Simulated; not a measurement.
Values are calculated unless marked as measured or tabulated.
Lu+, 70 electrons, occupied as [Xe] 4f14 6s2.

Level of theory: non-relativistic Kohn-Sham, PBE, spin-polarised, spherical densities, point nucleus; relativity is left out, which matters for an element this heavy (a radial shooting solver on a logarithmic mesh with Libxc functionals).

Energy parts (eV):
total: -377023.43
kinetic: 376921.13
electron-nucleus: -897218.51
Hartree: 151059.04
exchange-correlation: -7785.08

Orbitals (lengths in bohr, moments of r in powers of bohr; r(90%) holds 90 % of the orbital's charge):
| orbital | occ. | eigenvalue (eV) | r(90%) |
|---|---|---|---|
| 1s | 2 | -58474.94 | 0.0379 |
| 2s | 2 | -9522.734 | 0.139 |
| 2p | 6 | -9109.560 | 0.124 |
| 3s | 2 | -2145.941 | 0.336 |
| 3p | 6 | -1956.597 | 0.328 |
| 3d | 10 | -1603.799 | 0.300 |
| 4s | 2 | -420.8745 | 0.742 |
| 4p | 6 | -343.3635 | 0.766 |
| 4d | 10 | -203.0870 | 0.826 |
| 5s | 2 | -60.1091 | 1.84 |
| 5p | 6 | -39.2235 | 2.10 |
| 4f | 14 | -24.5915 | 1.18 |
| 6s | 2 | -10.3319 | 5.05 |

The highest occupied level is 6s at -10.332 eV. The density falls to 0.001 e/bohr^3 at r = 4.80 bohr.

The calculation behind this needed 0.28 s on one thread (processor not recorded).
